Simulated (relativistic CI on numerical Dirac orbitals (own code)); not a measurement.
Inner-shell lines of At⁷³⁺

Calculated at this level of theory: Dirac-Coulomb-Breit CI, KLI orbitals optimised for each configuration, a model potential for QED, valence Slater integrals scaled by 0.9 (own radial code, finite nucleus).

Configuration list (outside the closed core 1s2 2s2): 2p⁶3s², 2p⁵3s²3d, 2p⁵3s²4s, 2p⁵3s²4d, 2p⁵3s3p3d, 2p⁶3s3p, 2p⁵3s3p4s. Levels of other configurations are missing.

The table holds the strongest lines. The upper levels have an inner-shell vacancy. Auger decay, open to those above the ionisation limit, is not computed, and radiative decays to configurations outside the model are missing too. Absolute energies can be off by a few tenths of a per cent, and at this charge the scaling can make term splittings too narrow, so close lines can change order. LS names give the leading component, which can be well under half, for lower levels too. Brackets number the levels in order of energy.

| E (eV) | Upper | Lower | A (s⁻¹) | gA (s⁻¹) |
| --- | --- | --- | --- | --- |
| 12230.3 | 2p⁵3s3p3d ¹D2 [78] | 2p⁶3s3p ³P°2 [4] | 3.30e+14 | 1.65e+15 |
| 12237.6 | 2p⁵3s3p3d ³D3 [81] | 2p⁶3s3p ³P°2 [4] | 5.76e+14 | 4.03e+15 |
| 12244.7 | 2p⁵3s3p3d ³P1 [82] | 2p⁶3s3p ³P°2 [4] | 6.89e+14 | 2.07e+15 |
| 12247.2 | 2p⁵3s3p3d ³D3 [83] | 2p⁶3s3p ³P°2 [4] | 3.33e+15 | 2.33e+16 |
| 12248.3 | 2p⁵3s3p3d ³D2 [41] | 2p⁶3s3p ³P°1 [3] | 4.89e+15 | 2.45e+16 |
| 12248.4 | 2p⁵3s3p3d ³D1 [40] | 2p⁶3s3p ³P°0 [2] | 4.60e+15 | 1.38e+16 |
| 12250.2 | 2p⁵3s3p3d ³P0 [42] | 2p⁶3s3p ³P°1 [3] | 4.83e+15 | 4.83e+15 |
| 12251.2 | 2p⁵3s3p3d ³D1 [43] | 2p⁶3s3p ³P°1 [3] | 4.62e+15 | 1.39e+16 |
| 12252.5 | 2p⁵3s3p3d ¹D2 [93] | 2p⁶3s3p ¹P°1 [5] | 3.44e+15 | 1.72e+16 |
| 12256.9 | 2p⁵3s²3d ¹P°1 [26] | 2p⁶3s² ¹S0 [1] | 4.88e+15 | 1.46e+16 |
| 12259.3 | 2p⁵3s3p3d ¹P1 [94] | 2p⁶3s3p ¹P°1 [5] | 4.82e+15 | 1.45e+16 |
| 12260.7 | 2p⁵3s3p3d ³D3 [86] | 2p⁶3s3p ³P°2 [4] | 2.76e+14 | 1.93e+15 |
| 12261.3 | 2p⁵3s3p3d ¹S0 [96] | 2p⁶3s3p ¹P°1 [5] | 4.97e+15 | 4.97e+15 |
| 12262.0 | 2p⁵3s3p3d ³P2 [88] | 2p⁶3s3p ³P°2 [4] | 4.03e+15 | 2.01e+16 |
| 12263.5 | 2p⁵3s3p3d ³P1 [89] | 2p⁶3s3p ³P°2 [4] | 2.72e+15 | 8.15e+15 |
| 12271.6 | 2p⁵3s3p3d ³D3 [90] | 2p⁶3s3p ³P°2 [4] | 4.33e+14 | 3.03e+15 |
| 12274.8 | 2p⁵3s3p3d ¹P1 [91] | 2p⁶3s3p ³P°2 [4] | 1.38e+15 | 4.13e+15 |
| 12275.0 | 2p⁵3s3p3d ¹D2 [97] | 2p⁶3s3p ¹P°1 [5] | 9.49e+14 | 4.74e+15 |
| 12302.7 | 2p⁵3s3p3d ³D3 [95] | 2p⁶3s3p ³P°2 [4] | 2.26e+14 | 1.58e+15 |
| 14699.1 | 2p⁵3s3p3d ³D2 [105] | 2p⁶3s3p ³P°1 [3] | 2.26e+15 | 1.13e+16 |
| 14701.9 | 2p⁵3s3p3d ³D1 [104] | 2p⁶3s3p ³P°0 [2] | 2.22e+15 | 6.66e+15 |
| 14714.4 | 2p⁵3s3p3d ³P2 [125] | 2p⁶3s3p ³P°2 [4] | 3.02e+15 | 1.51e+16 |
| 14717.8 | 2p⁵3s3p3d ³P0 [106] | 2p⁶3s3p ³P°1 [3] | 3.19e+15 | 3.19e+15 |
| 14718.0 | 2p⁵3s3p3d ³P1 [107] | 2p⁶3s3p ³P°1 [3] | 2.20e+15 | 6.60e+15 |
| 14718.2 | 2p⁵3s3p3d ⁵P1 [126] | 2p⁶3s3p ³P°2 [4] | 3.08e+15 | 9.25e+15 |
| 14718.6 | 2p⁵3s3p3d ³D1 [138] | 2p⁶3s3p ¹P°1 [5] | 2.91e+15 | 8.74e+15 |
| 14721.6 | 2p⁵3s3p3d ³F2 [140] | 2p⁶3s3p ¹P°1 [5] | 3.09e+15 | 1.54e+16 |
| 14722.4 | 2p⁵3s²3d ³D°1 [99] | 2p⁶3s² ¹S0 [1] | 3.09e+15 | 9.28e+15 |
| 14723.7 | 2p⁵3s3p3d ³D3 [127] | 2p⁶3s3p ³P°2 [4] | 3.05e+15 | 2.13e+16 |
| 14727.1 | 2p⁵3s3p3d ³P0 [141] | 2p⁶3s3p ¹P°1 [5] | 3.20e+15 | 3.20e+15 |
| 14735.3 | 2p⁵3s3p3d ³D1 [108] | 2p⁶3s3p ³P°1 [3] | 4.81e+14 | 1.44e+15 |
| 14736.4 | 2p⁵3s3p3d ³P1 [107] | 2p⁶3s3p ³P°0 [2] | 7.66e+14 | 2.30e+15 |
| 14740.5 | 2p⁵3s3p3d ³D2 [109] | 2p⁶3s3p ³P°1 [3] | 8.62e+14 | 4.31e+15 |
| 16019.4 | 2p⁵3s²4d ¹P°1 [165] | 2p⁶3s² ¹S0 [1] | 1.77e+15 | 5.30e+15 |
| 18594.5 | 2p⁵3s²4d ³D°1 [189] | 2p⁶3s² ¹S0 [1] | 1.16e+15 | 3.49e+15 |

Time and hardware: the run behind this took 0.41 s (wall time) on one thread (processor not recorded).
